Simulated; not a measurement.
`O/[C]([GaH2])=C/[SiH3]`. The species carries charge 0 and has multiplicity 1. The geometry is a stationary point of PBE0-D4/def2-TZVP. It is one conformer, not always the lowest.

```xyz
12

O     0.693   -1.775   -1.366
C     0.207   -0.738   -0.617
Ga   -1.606   -0.136   -1.121
C     0.999   -0.255    0.355
Si    0.639    1.125    1.526
H     0.041   -2.032   -2.026
H    -2.149   -1.003   -2.327
H    -2.440    1.008   -0.478
H     1.972   -0.744    0.458
H    -0.710    1.696    1.279
H     0.703    0.645    2.934
H     1.650    2.208    1.385
```

(1) What is the dipole moment at B3LYP/def2-TZVPP? (Estimate.)

(2) And with PBE, r2SCAN, ωB97M-V? (An estimate is asked.)

(3) Give the Mulliken charges with B3LYP, ωB97M-V, r2SCAN in def2-TZVPP. (An estimate is asked.)

Results:

(1) The program gave: 1.52 D, with components (-1.12, -0.30, -0.99) D in this frame, pointing from negative to positive charge.

(2) Computed: PBE 1.49 D, r2SCAN 1.52 D, ωB97M-V 1.67 D.

(3) The program gave:
| atom | B3LYP | ωB97M-V | r2SCAN |
| --- | --- | --- | --- |
| O1 | -0.27 | -0.26 | -0.29 |
| C2 | 0.10 | 0.04 | 0.07 |
| Ga3 | 0.15 | 0.15 | 0.20 |
| C4 | -0.24 | -0.28 | -0.24 |
| Si5 | 0.28 | 0.19 | 0.31 |
| H6 | 0.20 | 0.19 | 0.22 |
| H7 | -0.08 | -0.05 | -0.09 |
| H8 | -0.01 | 0.03 | -0.02 |
| H9 | 0.08 | 0.09 | 0.06 |
| H10 | -0.07 | -0.03 | -0.07 |
| H11 | -0.07 | -0.04 | -0.08 |
| H12 | -0.07 | -0.04 | -0.08 |

B3LYP here is the variant with VWN-RPA as its local correlation; programs differ in this.

Wall-clock times of runs on this molecule (12 atoms): PBE0-D4/def2-TZVPP single point, 3.3 s; B97M-V/def2-TZVPP single point, 6.5 s; wB97M-V/def2-TZVPP single point, 11 s; PBE0-D4/def2-TZVP relaxation, 52 s; PBE0-D4/def2-TZVP vibrational analysis, 3 min. They ran on 4 threads of Intel Xeon Platinum 8581C. The hosts were shared, so the times are rough. The program was a development build.
